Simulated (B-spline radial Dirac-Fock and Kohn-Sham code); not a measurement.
Binding energies of Pu³⁰⁺

System: the Pu³⁰⁺ ion, configuration 1s2 2s2 2p6 3s2 3p6 3d10 4s2 4p6 4d10 4f14 5s2 5p2; nuclear rms radius 5.8948 fm (A = 244).

Input of the calculation (task.json; shells as n, l, electrons):

```json
{"items": [{
  "Z": 94,
  "q": 30,
  "cfg": [[1, 0, 2], [2, 0, 2], [2, 1, 6], [3, 0, 2], [3, 1, 6], [3, 2, 10], [4, 0, 2], [4, 1, 6], [4, 2, 10], [4, 3, 14], [5, 0, 2], [5, 1, 2]],
  "A": 244,
  "rrms": 5.8948,
  "do": ["binding"]
}]}
```

Launch: `python xray_run.py task.json out`

The computed values come from a radial atomic solver: relaxed Dirac-Fock hole states (ΔSCF) with Breit and QED corrections and a finite nucleus. Correlation and solid-state effects are left out. Energies are counted from the vacuum level.

All terms are in eV, carry their sign (relaxation lowers the binding energy) and add up to the binding energy; ⟨r⟩ is the mean radius of the orbital in the initial state.

```
subshell  −ε (Koopmans)  relaxation    Breit      QED  binding energy  ⟨r⟩ (bohr)
      1s       123566.4      -90.28  -517.28  -276.72        122682.1       0.013
      2s        24161.6      -48.34   -65.14   -46.46         24001.6       0.055
   2p1/2        23323.2      -54.18  -107.65    -4.13               ?       0.044
   2p3/2        19054.6      -47.85   -56.64    -6.19         18943.9       0.055
      3s         6852.7      -22.20   -13.36   -10.96          6806.1       0.142
   3p1/2         6471.7      -23.77   -22.29    -1.32          6424.3       0.134
   3p3/2         5469.9      -20.47   -11.09    -1.69          5436.7       0.152
   3d3/2         4874.7      -23.96    -9.98     0.73          4841.5       0.131
   3d5/2         4675.1      -22.88    -6.73     0.24          4645.7       0.137
      4s         2411.6       -5.48    -3.48    -2.98          2399.7       0.307
   4p1/2         2236.4       -5.72    -5.70    -0.30          2224.6       0.305
   4p3/2         1964.8       -4.38    -2.62    -0.42          1957.3       0.339
   4d3/2         1687.0       -4.74    -2.07     0.21          1680.4       0.333
   4d5/2         1636.4       -4.35    -1.26     0.09          1630.9       0.344
   4f5/2         1273.2       -5.18    -0.49     0.20          1267.7       0.326
   4f7/2         1259.7       -4.95    -0.12     0.15          1254.8       0.331
      5s         1099.8       -0.58    -1.12    -0.92          1097.2       0.596
      5p          974.2       -0.46    -1.13    -0.11           972.5       0.660
```

Task: Which binding energy belongs in the row of 2p1/2?

Result: 23157.2 eV, the sum of the terms in that row (to rounding).

For the deepest level, K (1s), the Breit terms make up -0.422 % of the binding energy, QED -0.226 % and orbital relaxation -0.074 %.

Spin-orbit splittings: 2p 4213.3 eV, 3p 987.6 eV, 3d 195.8 eV, 4p 267.3 eV, 4d 49.46 eV, 4f 12.93 eV.

Going to the tabulated ground configuration of the next ion removes an electron from O2,3 (5p), computed at 972.5 eV. NIST lists 1030 ± 50 eV as the ionisation energy of this species (theoretical), +57.50 eV from the computed value. Where a p, d or f shell is open in either ion the computed value averages over both j values and all terms, while the table refers to the lowest levels; that difference holds spin-orbit splitting (largest in heavy or highly charged ions), term energies where several electrons share open shells, and correlation, and it can reach 10 % or more.
